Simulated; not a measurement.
The gradient vanishes at this geometry of In2H4 (point group C2v).

```xyz
6

In    -0.3214    -0.4185    -1.2601
In    -0.3214    -0.4185     1.2601
H     -0.0085    -0.0110    -2.8754
H     -0.0085    -0.0110     2.8754
H      1.2824    -0.3021     0.0000
H     -0.6228     1.1611     0.0000
```
Charge 0, spin multiplicity 1.

**Question.** Is this stationary point a minimum or a saddle point for PBE/def2-TZVP with def2 ECPs, restricted as run? Give the evidence from the Hessian.

**Answer.** Saddle of order 2, 379i, 214i cm⁻¹. Modes (cm⁻¹): 379i, 214i, 238, 425, 448, 634, 742, 744, 1190, 1193, 1832, 1837. The lowest imaginary mode moves mainly H4, H3, H6, H5. Stepping along it and relaxing lowers the energy by 67.7 kJ/mol: the atoms rearrange to a network that is three-dimensional, 5 bonds (1 In with 2 neighbours, 1 In with 4 neighbours), and the point group is then C3v (minimum). Another start of this set ends 8.88 kJ/mol lower than the final point ([InH2][InH2]; D2d). Spin–orbit coupling is left out, which matters for heavy atoms.
